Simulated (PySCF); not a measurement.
Cl2Mg (SMILES [Cl][Mg][Cl]), singlet, geometry from GFN2-xTB (such geometries of metal compounds can be far from the true shape); PBE0/aug-cc-pVDZ (PySCF).

Starting point, a job that works:

PySCF was given this input:
```python
from pyscf import gto, scf, dft

mol = gto.Mole()
mol.atom = '''
    Mg    0.193997    0.278208    0.272822
    Cl    1.387431    0.247934   -1.484504
    Cl   -1.524370   -0.444316    1.291924
'''
mol.basis = 'aug-cc-pvdz'
mol.charge = 0
mol.spin = 0
mol.verbose = 5
mol.build()

mf = dft.RKS(mol)
mf.xc = 'pbe0'
mf.kernel()
mf.analyze()
```

It converges to -1120.22901 Eh.

Edit:
```diff
 mol.spin = 0
+mol.unit = 'Bohr'
 mol.build()
```

Problem. What does the program do after this edit?

Solution. unit='Bohr' was typed over coordinates in ångström. The run ends without an error, but with the wrong result: -1117.07923 Eh against -1120.22901 Eh for the correct input (3.15 Eh). Signs: nuclear repulsion 262.84 Eh in place of 139.09 Eh.

Edit:
```diff
 mf = dft.RKS(mol)
-mf.xc = 'pbe0'
+mf0 = mf
+mf = mf0.density_fit(auxbasis='def2-universal-jkfit')
+mf0.xc = 'pbe0'
 mf.kernel()
```

Problem. What happens when this is run?

Solution. xc was set on the first object after density_fit() had made a second one. The run ends without an error, but with the wrong result: -1116.71800 Eh against -1120.22901 Eh for the correct input (3.51 Eh). Signs: functional in use LDA,VWN in place of pbe0.

Edit:
```diff
 mol.atom = '''
-    Mg    0.193997    0.278208    0.272822
-    Cl    1.387431    0.247934   -1.484504
-    Cl   -1.524370   -0.444316    1.291924
+Mg    0.19399681    0.27820801    0.27282162
+Cl    1.38743119    0.24793396   -1.48450411
+Cl   -1.52437011   -0.44431609    1.29192414
+Cl   -1.52437011   -0.44431609    1.29192414
 '''
```

Problem. Predict the outcome of the edited job.

Solution. The line of atom 3 was pasted twice. The program stops before any SCF cycle: `RuntimeError: Electron number 63 and spin 0 are not consistent`.

Edit:
```diff
 mf.xc = 'pbe0'
+mf.max_cycle = 3
 mf.kernel()
```

Problem. What does the program do after this edit?

Solution. max_cycle is too small for the SCF. The run doesn't converge: `SCF not converged.`.
